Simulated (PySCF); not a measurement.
## MP2, SCS-MP2 and SOS-MP2 from spin components

System: disilylmethane (CH₈Si₂), singlet, at a GFN2-xTB geometry. Level: MP2/cc-pVDZ (PySCF). Sums are taken with unrounded values, so a last digit can differ.

Here is a job for PySCF.
```python
from pyscf import gto, scf, mp

mol = gto.M(
    atom='''
Si    1.46950070    0.67524300   -0.00431472
C     0.24995850   -0.77336248   -0.14074454
Si   -1.58286457   -0.32449931    0.06814671
H     2.83970087    0.18299439   -0.18517777
H     1.18101404    1.66895244   -1.04054280
H     1.35867644    1.29737643    1.31671504
H     0.51380546   -1.52489859    0.60468436
H     0.38453397   -1.25453083   -1.11051382
H    -1.98252766    0.63279647   -0.96544211
H    -1.80486526    0.26122046    1.39181573
H    -2.40299462   -1.53414758   -0.06071914
''',
    basis='cc-pvdz',
    verbose=4,
)

mf = scf.RHF(mol)
mf.kernel()

pt = mp.MP2(mf)
pt.kernel()
print('E(MP2) = %.10f' % pt.e_tot)
```

It gave an SCF energy of -620.383882 Eh, a same-spin correlation energy of -0.069244 Eh and an opposite-spin one of -0.307918 Eh.

**Question.** Work out the MP2, SCS-MP2 (6/5 and 1/3) and SOS-MP2 (1.3 and 0) correlation and total energies.

**Answer.** MP2: -0.307918 + (-0.069244) = -0.377162 Eh, total -620.761045 Eh, as the program printed. SCS-MP2: 1.2 × (-0.307918) + (-0.069244)/3 = -0.392583 Eh, total -620.776465 Eh. SOS-MP2: 1.3 × (-0.307918) = -0.400294 Eh, total -620.784176 Eh. Opposite spins carry 82 % of the MP2 correlation; same-spin pairs are already kept apart by exchange.
